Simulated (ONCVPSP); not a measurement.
**Plane-wave convergence, ONCV potential for molybdenum**

* Element: molybdenum
* Generator: ONCVPSP 4.0.1
* Type: optimised norm-conserving Vanderbilt (ONCV)
* Functional: PW91
* Relativity: scalar-relativistic
* Frozen core: [Ar] 3d10
* Valence charge: 14
* Reference configuration: 4s2 4p6 4d5 5s0.75 5p0.25
* Partial waves: 4s+5s: rc 1.85 bohr, ncon 3, nbas 7, qcut 7.8 1/bohr, 2 projectors; 4p+5p: rc 2.40 bohr, ncon 3, nbas 7, qcut 6.8 1/bohr, 3 projectors, debl 3.4 Ha; 4d: rc 2.40 bohr, ncon 5, nbas 10, qcut 6 1/bohr, 1 projector
* Local potential: polynomial inside 1.60 bohr (lpopt 5, dvloc0 2 Ha)
* Core correction: Teter function, fcfact 5, rcfact 1.35

Problem. For each optimised wave give the share of its norm inside rc, the residual kinetic energy above qcut (Ha) and the cutoffs (Ha) for errors of 10, 1, 0.1 and 0.01 mHa per electron.

Solution.

| wave | norm inside rc | residual KE | 10 mHa | 1 mHa | 0.1 mHa | 0.01 mHa |
| --- | --- | --- | --- | --- | --- | --- |
| 4s | 0.958 | 1.2e-07 | 13.8 | 18.6 | 22.4 | 25.3 |
| 5s | 0.060 | 3.8e-08 | 9.2 | 16.0 | 20.7 | 24.3 |
| 4p | 0.981 | 1.2e-09 | 9.7 | 12.7 | 15.2 | 17.4 |
| 5p | 0.045 | 1.9e-10 | 5.8 | 9.2 | 12.2 | 14.8 |
| p projector 3 | 0.165 | 2.1e-06 | 10.3 | 13.7 | 16.4 | 21.2 |
| 4d | 0.737 | 1.7e-05 | 11.1 | 14.0 | 16.3 | 22.1 |

The occupied waves need 19 Ha and 22 Ha for 1 and 0.1 mHa. 1 of 4 tests not solved or not reliable.

Cost: the ONCVPSP run behind this took 5 s on one thread (processor not recorded).
